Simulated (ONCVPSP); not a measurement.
Building the ONCV potential for cerium (Ce) (revPBE, scalar-relativistic).

Ce, optimised norm-conserving Vanderbilt (ONCV), made with ONCVPSP 4.0.1 (revPBE, scalar-relativistic). Core [Kr] 4d10 5s2, reference 4f1 5p6 5d1 6s1.5 (charge +0.5). Waves: 6s: rc 3.30 bohr, ncon 4, nbas 8, qcut 2.3 1/bohr, 3 projectors, debl 1.8 Ha; 5p: rc 2.20 bohr, ncon 5, nbas 9, qcut 7.1 1/bohr, 2 projectors, debl 3.7 Ha; 5d: rc 2.45 bohr, ncon 3, nbas 8, qcut 4.1 1/bohr, 2 projectors, debl 2.3 Ha; 4f: rc 1.15 bohr, ncon 3, nbas 8, qcut 12.3 1/bohr, 2 projectors, debl 1.2 Ha. Local part: polynomial inside 0.95 bohr (lpopt 5, dvloc0 6 Ha). Core correction: Teter function, fcfact 5.5, rcfact 1.55.

All-electron outer shells of the reference configuration (revPBE, scalar-relativistic, ld1.x):

| shell | level (eV) | outermost node (bohr) | outermost maximum (bohr) |
| --- | --- | --- | --- |
| 5s | -43.38 | 0.75 | 1.37 |
| 5p | -26.03 | 0.81 | 1.55 |
| 4f | -8.16 | – | 0.71 |
| 6s | -5.98 | 1.81 | 3.68 |
| 5d | -5.66 | 0.92 | 2.15 |

**Question.** Does this generation succeed?

**Answer.** No. ONCVPSP 4.0.1 stopped with "ERROR pspot: first pseudo wave function has node, program will stop": the optimised pseudo-wave of the first projector has a node, so the radial equation cannot be inverted for a potential. It happened in the s channel.

Run time: the ONCVPSP run behind this lasted 0.73 s of wall time on one thread (processor not recorded).
